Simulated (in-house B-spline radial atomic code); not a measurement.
Orbital energies and mean radii along the 44-electron series, configuration [Kr] 4d8. The effective charge is n√(-2ε), a non-relativistic measure. Computed with a B-spline radial code for spherical atoms: non-relativistic Hartree-Fock, average of the configuration, point nuclei.

For ions that NIST doesn't list, the configuration is carried over from the isoelectronic series.

This level leaves out relativity, spin-orbit splitting included, which matters for heavy ions.

| ion | Z | energy of 4d (Eh) | mean radius of 4d (bohr) | energy of 3d (Eh) | mean radius of 3d (bohr) | energy of 2p (Eh) | mean radius of 2p (bohr) | energy of 3p (Eh) | mean radius of 3p (bohr) | effective charge of 4d |
| --- | --- | --- | --- | --- | --- | --- | --- | --- | --- | --- |
| Bh63+ | 107 | -161.92 | 0.25904 | -336.39 | 0.11588 | -1021.6 | 0.049458 | -359.52 | 0.13444 | 71.981 |
| Hs64+ | 108 | ? | ? | ? | ? | ? | ? | ? | ? | ? |
| Mt65+ | 109 | -171.17 | 0.25272 | -354.01 | 0.11337 | -1066.99 | 0.048502 | -377.67 | 0.13162 | 74.009 |
| Ds66+ | 110 | ? | ? | ? | ? | ? | ? | ? | ? | ? |
| Rg67+ | 111 | -180.67 | 0.2467 | -372.08 | 0.11097 | -1113.39 | 0.047582 | -396.27 | 0.12891 | 76.036 |
| Cn68+ | 112 | -185.52 | 0.2438 | -381.28 | 0.10981 | -1136.96 | 0.047135 | -405.73 | 0.1276 | 77.049 |
| Fl70+ | 114 | -195.4 | 0.2382 | -400.01 | 0.10756 | -1184.86 | 0.046266 | -425 | 0.12505 | 79.074 |
| Mc71+ | 115 | -200.43 | 0.2355 | -409.55 | 0.10647 | -1209.18 | 0.045843 | -434.8 | 0.12382 | 80.086 |
| Lv72+ | 116 | ? | ? | ? | ? | ? | ? | ? | ? | ? |
| Ts73+ | 117 | -210.69 | 0.23027 | -428.95 | 0.10435 | -1258.58 | 0.04502 | -454.73 | 0.12142 | 82.109 |
| Og74+ | 118 | -215.91 | 0.22775 | -438.82 | 0.10332 | -1283.66 | 0.04462 | -464.87 | 0.12025 | 83.121 |

Q: Fill in the row of Hs64+.

A: energy of 4d (Eh): -166.51; mean radius of 4d (bohr): 0.25584; energy of 3d (Eh): -345.15; mean radius of 3d (bohr): 0.11461; energy of 2p (Eh): -1044.17; mean radius of 2p (bohr): 0.048975; energy of 3p (Eh): -368.54; mean radius of 3p (bohr): 0.13301; effective charge of 4d: 72.996.

Q: Fill in the row of Ds66+.

A: energy of 4d (Eh): -175.89; mean radius of 4d (bohr): 0.24967; energy of 3d (Eh): -362.99; mean radius of 3d (bohr): 0.11216; energy of 2p (Eh): -1090.07; mean radius of 2p (bohr): 0.048038; energy of 3p (Eh): -386.91; mean radius of 3p (bohr): 0.13025; effective charge of 4d: 75.023.

Q: Fill in the row of Lv72+.

A: energy of 4d (Eh): -205.53; mean radius of 4d (bohr): 0.23285; energy of 3d (Eh): -419.19; mean radius of 3d (bohr): 0.1054; energy of 2p (Eh): -1233.76; mean radius of 2p (bohr): 0.045428; energy of 3p (Eh): -444.71; mean radius of 3p (bohr): 0.12261; effective charge of 4d: 81.098.

Q: How does the screening of 4d change?

A: Z less the effective charge goes from 35.02 at Z = 107 to 34.88 at Z = 118.

Cost: 11 timed runs behind this took 0.04 to 0.07 s of wall time each (median 0.06 s), on one thread (processor not recorded).
